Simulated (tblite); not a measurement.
Compound: C7H11O (doublet state).
Z-matrix (Å and degrees, GFN2-xTB geometry), rows numbered from 1:
```
C 
C   1  1.4894
C   2  1.3318  1  125.26
C   3  1.4903  2  126.04  1   178.33
C   4  1.5240  3  112.35  2   -11.21
C   5  1.5227  4  109.82  3    42.56
C   6  1.5358  5  108.46  4   -65.71
O   7  1.3248  2   96.33  1   -80.17
H   1  1.0874  2  110.76  3    -3.50
H   1  1.0903  2  110.27  3   117.65
H   1  1.0882  2  109.62  3  -123.72
H   3  1.0839  2  118.28  1    -7.07
H   4  1.0934  3  109.30  2  -133.83
H   4  1.0970  3  107.83  2   110.72
H   5  1.0909  4  110.22  3   165.41
H   5  1.0916  4  109.43  3   -75.10
H   6  1.0917  5  111.32  4    54.77
H   6  1.0911  5  110.37  4   175.91
H   7  1.1099  2  108.15  1    37.78
```

Calculated harmonic vibrations of the isolated species, GFN2-xTB (tblite), most abundant isotopes, no scaling. This tight-binding method is rough: wavenumbers can miss measured ones by several per cent, in bad cases by 10 to 20. One conformer, not necessarily the lowest. Open shells enter through the occupations alone, without spin polarisation, and single modes of such species can be off by tens of per cent.

Harmonic wavenumbers (cm⁻¹): 88.8, 125.6, 147.7, 217.0, 263.4, 315.6, 367.4, 409.6, 466.1, 575.9, 638.3, 775.1, 780.7, 879.0, 907.1, 918.7, 945.5, 997.4, 1021.4, 1029.2, 1066.4, 1105.9, 1110.3, 1147.9, 1157.4, 1174.3, 1216.7, 1242.9, 1279.3, 1290.6, 1327.7, 1335.4, 1353.6, 1387.9, 1447.2, 1457.6, 1463.5, 1468.9, 1473.7, 1654.4, 2724.4, 2908.9, 2960.6, 2974.0, 2983.6, 2990.3, 2997.4, 2998.5, 3026.9, 3032.9, 3036.2.

A = 3117, B = 2041, C = 1477 MHz; mass 111.081 u (most abundant isotopes); point group C1, symmetry number 1; spin multiplicity 2.

Zero-point energy?

Half the sum of the wavenumbers: 35332 cm⁻¹ = 101.02 kcal/mol.

What is S at 400 K and 1 bar for an ideal gas of classical rigid rotors and harmonic oscillators?

Translation 41.52, rotation 28.80, vibration 28.68, spin (R ln 2) 1.38: S = 100.4 cal/(mol K).

And Cp and H(400 K) − H(0)?

Cp = 43.31 cal/(mol K), of which vibrations give 35.36 (their classical limit is 51 R = 101.3); H(400 K) − H(0) = 9.67 kcal/mol without the zero-point energy, 6.49 from vibrations.

How do the functions run with temperature in this model?

```csv
T (K),S (cal/(mol K)),Cp (cal/(mol K)),H − H(0) (kcal/mol),G − H(0) (kcal/mol),ln q(vib)
150,72.0,19.4,1.96,-8.85,1.53
250,83.9,28.1,4.32,-16.66,3.33
298.15,89.3,32.9,5.78,-20.83,4.25
600,121.3,60.2,20.11,-52.68,10.48
900,149.1,76.5,40.82,-93.36,16.88
```

q(vib) and H(0) count from the zero-point level.

Blend soft modes into free rotors: weight 1/[1 + (100 cm⁻¹/ν̃)⁴] for the oscillator and the rest for a rotor with moment μB/(μ + B), μ = h/(8π²ν), B = 10⁻⁴⁴ kg m². What vibrational entropy results?

27.79 cal/(mol K) in place of 28.68, which changes −T·S at 400 K by +0.36 kcal/mol.

What must be added to the electronic energy to get the Gibbs energy at 400 K and 1 bar?

ZPE + [H(400 K) − H(0)] − T·S = 101.02 + 9.67 − 40.15 = 70.54 kcal/mol.

Which modes carry the vibrational entropy at 400 K?

88.8 cm⁻¹: 4.26; 125.6 cm⁻¹: 3.58; 147.7 cm⁻¹: 3.27; 217.0 cm⁻¹: 2.53; 263.4 cm⁻¹: 2.17; 315.6 cm⁻¹: 1.84 cal/(mol K); the other 45 give 11.03 together.

Hindered rotation and anharmonicity are outside this model. Other conformers, if any are populated, would add a mixing term that is left out. The structure is chiral; the term R ln 2 for an equal mix with its mirror image is left out.

The run took 0.75 s on one thread, AMD EPYC 7B13 (x86_64), shared host with 128 logical CPUs at a one-minute load of 28. The figure is for the frequency step alone.
